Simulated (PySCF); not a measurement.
**Unknown compound**

An unknown has the formula C9H8O. Its calculated NMR data are:

¹H NMR (300 MHz, computed): δ 7.53 (m, 1H), 7.46 (m, 1H), 7.24 (d, 1H), 7.01 (s, 1H), 3.93 (s, 3H), 2.76 (s, 1H).

¹³C{¹H} NMR (computed): δ 166.5 (C), 134.9 (CH), 131.4 (CH), 127.6 (C), 124.7 (CH), 117.7 (CH), 89.6 (C), 86.6 (CH), 55.7 (CH3).

PySCF 2.14.0 with density-fitted response routines calculation with coordinates at the GFN2-xTB level and PBE0/pcSseg-1 with gauge-including orbitals; relativity neglected, one averaged value for each set of equivalent atoms, a single conformation, no solvent.

Shifts are taken against calculated references (same method and geometry level): TMS for ¹H, ¹³C.

**Question.** Choose the structure that fits.
A. C#C/C=C\C(C=C)=C/C=O
B. CC#CC#C/C=C\C(C)=O
C. O=C/C=C/c1ccccc1
D. Cc1coc2ccccc12
E. C#C[C@@]12CC=C[C@@H]1[C@@H]2C=O
F. C#Cc1cccc(OC)c1

**Answer.** F. 

Rings plus π bonds: 6 (1 ring in the answer). 9 carbon signals for 9 carbons: no two carbons are equivalent. Carbon types of the structure: 3 × C, 5 × CH, 1 × CH3, which accounts for all hydrogens. δC 166.5: aromatic carbon bearing oxygen; σ withdrawal by the attached heteroatom moves it downfield of the ring CH carbons. δC 134.9, 131.4, 124.7, 117.7: aromatic CH. δC 127.6: substituted aromatic carbon. δC 89.6: alkyne carbon; the triple bond shields along its axis, which puts it between sp3 and sp2 carbons. δC 86.6: terminal alkyne carbon; sp carbons lie upfield of alkene carbons because the cylindrical π system leaves one tensor component strongly shielded.

The others: Cc1coc2ccccc12 has carbons computed at 161.7, 147.4, 135.1, 128.5, 127.2, 124.0, 122.8, 116.7, 10.7; CC#CC#C/C=C\C(C)=O would give 4 signals for carbon-bound and other non-exchanging H, not 6; C#C/C=C\C(C=C)=C/C=O would give 8 signals for carbon-bound and other non-exchanging H, not 6; C#C[C@@]12CC=C[C@@H]1[C@@H]2C=O would give 8 signals for carbon-bound and other non-exchanging H, not 6; O=C/C=C/c1ccccc1 would give 7 carbon signals, not 9.

Shifts are as computed. Against solution values, carbons near 30 ppm lie about +3 ppm off and those near 130 ppm about +5 ppm. Of 1211 compounds with measured shifts, 218 miss one by over three times the rms of a fit or turn the order of signals round; such compounds aren't used in these exercises. No couplings were computed; multiplicities are counted from neighbouring protons, with m where these are inequivalent, close in shift, in a saturated or five-membered ring or joined by F or P, and br s for small geminal =CH2 splittings.

Time and hardware: 6 timed runs behind this (PBE0/pcSseg-1 NMR shielding; inputs of 18 atoms) needed 27 s to 2.4 min of wall time each (median 1.8 min), on one thread of Intel Xeon 6975P-C or Intel Xeon at 2.5 GHz (where recorded). Some hosts were shared, so the times are rough.
